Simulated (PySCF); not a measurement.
Members of one series of related molecules.

All values: CAM-B3LYP/def2-SVPD (PySCF) at PBE0-D3(BJ)/def2-SVP geometries, gas phase, one conformer each. Core orbitals are frozen in the response; Δα² is half the sum of the squared differences of the principal polarisabilities.

Task: Rank by polarisability anisotropy Δα, lowest first.
A. `[CH3:1][C:2](=[S:3])[C@@H:4]1[CH2:5][CH2:6][O:7][BH:8][O:9]1` with C1–C2–C4–C5 108°, C2–C4–C5–C6 -175°, C4–C5–C6–O7 52°, C5–C6–O7–B8 -26°, C6–O7–B8–O9 -1°
B. `[F:1][CH:2]([F:3])[O:4][C@@H:5]1[CH2:6][CH2:7][O:8][BH:9][O:10]1` with F1–C2–O4–C5 70°, C2–O4–C5–C6 -173°, O4–C5–C6–C7 -171°, C5–C6–C7–O8 53°, C6–C7–O8–B9 -27°, C7–O8–B9–O10 -1°
C. `[N:1]#[C:2][C@H:3]1[CH2:4][CH2:5][O:6][BH:7][O:8]1` with C2–C3–C4–C5 71°, C3–C4–C5–O6 53°, C4–C5–O6–B7 -29°, C5–O6–B7–O8 1°
D. `[CH2:1]=[C:2]([CH3:3])[C@H:4]1[CH2:5][CH2:6][O:7][BH:8][O:9]1` with C1–C2–C4–C5 -117°, C2–C4–C5–C6 176°, C4–C5–C6–O7 -52°, C5–C6–O7–B8 26°, C6–O7–B8–O9 1°
E. `[CH2:1]=[CH:2][CH2:3][C@@H:4]1[CH2:5][CH2:6][O:7][BH:8][O:9]1` with C1–C2–C3–C4 -107°, C2–C3–C4–C5 -61°, C3–C4–C5–C6 -173°, C4–C5–C6–O7 52°, C5–C6–O7–B8 -26°, C6–O7–B8–O9 -1°
F. `[CH3:1][C:2](=[O:3])[C@@H:4]1[CH2:5][CH2:6][O:7][BH:8][O:9]1` with C1–C2–C4–C5 148°, C2–C4–C5–C6 -76°, C4–C5–C6–O7 -51°, C5–C6–O7–B8 27°, C6–O7–B8–O9 1°

Result: C (1.92 Å³), F (2.33 Å³), B (2.76 Å³), D (4.31 Å³), E (5.00 Å³), A (5.84 Å³).

Task: Rank by HOMO energy, highest first.
A. `C=C(C)[C@H]1CCOBO1`
B. `O=S(=O)(O)[C@H]1CCOBO1`
C. `N#C[C@H]1CCOBO1`
D. `CC(=O)[C@@H]1CCOBO1`
E. `CC(=S)[C@@H]1CCOBO1`

Result: E (-7.98 eV), A (-8.61 eV), D (-8.99 eV), B (-10.42 eV), C (-10.56 eV).

Task: Rank by vertical ionisation energy (ΔSCF), lowest first.
A. `N#C[C@H]1CCOBO1`
B. `C1C[C@@H](CC=C)OBO1`
C. `CC(=S)[C@@H]1CCOBO1`
D. `O=S(=O)(O)[C@H]1CCOBO1`
E. `[C@@H]1(C(=C)C)OBOCC1`

Result: C (8.74 eV), E (9.37 eV), B (9.87 eV), D (11.18 eV), A (11.42 eV).

All values together:

| SMILES | formula | μ (D) | HOMO (eV) | LUMO (eV) | α (Å³) | Δα (Å³) | electrons | α per electron (Å³) | ΔSCF removal energy (eV) |
| --- | --- | --- | --- | --- | --- | --- | --- | --- | --- |
| O=S(=O)(O)[C@H]1CCOBO1 | C3H7BO5S | 3.59 | -10.42 | 0.39 | 12.21 | 2.95 | 86 | 0.142 | 11.18 |
| CC(=O)[C@@H]1CCOBO1 | C5H9BO3 | 0.89 | -8.99 | 0.19 | 11.52 | 2.33 | 68 | 0.169 | 9.79 |
| C=C(C)[C@H]1CCOBO1 | C6H11BO2 | 3.21 | -8.61 | 0.95 | 13.25 | 4.31 | 68 | 0.195 | 9.37 |
| FC(F)O[C@@H]1CCOBO1 | C4H7BF2O3 | 2.46 | -10.46 | 0.79 | 10.60 | 2.76 | 78 | 0.136 | 11.28 |
| C/N=C\[C@@H]1CCOBO1 | C5H10BNO2 | 3.17 | -8.62 | 0.68 | 12.61 | 5.03 | 68 | 0.185 | 9.38 |
| CC(=S)[C@@H]1CCOBO1 | C5H9BO2S | 1.05 | -7.98 | -1.13 | 14.54 | 5.84 | 76 | 0.191 | 8.74 |
| C=CC[C@@H]1CCOBO1 | C6H11BO2 | 2.94 | -9.05 | 0.95 | 13.38 | 5.00 | 68 | 0.197 | 9.87 |
| N#C[C@H]1CCOBO1 | C4H6BNO2 | 3.98 | -10.56 | 0.65 | 9.83 | 1.92 | 58 | 0.170 | 11.42 |

Conformers: `[O:1]=[S:2](=[O:3])([OH:4])[C@H:5]1[CH2:6][CH2:7][O:8][BH:9][O:10]1` with O1–S2–O4–H 31°, O1–S2–C5–C6 177°, S2–C5–C6–C7 173°, C5–C6–C7–O8 -52°, C6–C7–O8–B9 27°, C7–O8–B9–O10 2°; `[CH3:1][C:2](=[O:3])[C@@H:4]1[CH2:5][CH2:6][O:7][BH:8][O:9]1` with C1–C2–C4–C5 148°, C2–C4–C5–C6 -76°, C4–C5–C6–O7 -51°, C5–C6–O7–B8 27°, C6–O7–B8–O9 1°; `[CH2:1]=[C:2]([CH3:3])[C@H:4]1[CH2:5][CH2:6][O:7][BH:8][O:9]1` with C1–C2–C4–C5 -117°, C2–C4–C5–C6 176°, C4–C5–C6–O7 -52°, C5–C6–O7–B8 26°, C6–O7–B8–O9 1°; `[F:1][CH:2]([F:3])[O:4][C@@H:5]1[CH2:6][CH2:7][O:8][BH:9][O:10]1` with F1–C2–O4–C5 70°, C2–O4–C5–C6 -173°, O4–C5–C6–C7 -171°, C5–C6–C7–O8 53°, C6–C7–O8–B9 -27°, C7–O8–B9–O10 -1°; `[CH3:1]/[N:2]=[CH:3]\[C@@H:4]1[CH2:5][CH2:6][O:7][BH:8][O:9]1` with N2–C3–C4–C5 -80°, C3–C4–C5–C6 -173°, C4–C5–C6–O7 52°, C5–C6–O7–B8 -26°, C6–O7–B8–O9 -1°; `[CH3:1][C:2](=[S:3])[C@@H:4]1[CH2:5][CH2:6][O:7][BH:8][O:9]1` with C1–C2–C4–C5 108°, C2–C4–C5–C6 -175°, C4–C5–C6–O7 52°, C5–C6–O7–B8 -26°, C6–O7–B8–O9 -1°; `[CH2:1]=[CH:2][CH2:3][C@@H:4]1[CH2:5][CH2:6][O:7][BH:8][O:9]1` with C1–C2–C3–C4 -107°, C2–C3–C4–C5 -61°, C3–C4–C5–C6 -173°, C4–C5–C6–O7 52°, C5–C6–O7–B8 -26°, C6–O7–B8–O9 -1°; `[N:1]#[C:2][C@H:3]1[CH2:4][CH2:5][O:6][BH:7][O:8]1` with C2–C3–C4–C5 71°, C3–C4–C5–O6 53°, C4–C5–O6–B7 -29°, C5–O6–B7–O8 1°.

Task: By how much does the ΔSCF value exceed −ε(HOMO) over the species that have both?

Result: By 0.75 to 0.87 eV, 0.79 eV on average, over 8 species.

Time and hardware: 8 timed runs behind this (TDDFT CAM-B3LYP/def2-SVPD; inputs of 14 to 20 atoms) needed 4.5 to 19 min of wall time each (median 7.8 min), on one thread of Arm Neoverse N1 or Arm Neoverse V1. The hosts were shared, so the times are rough.
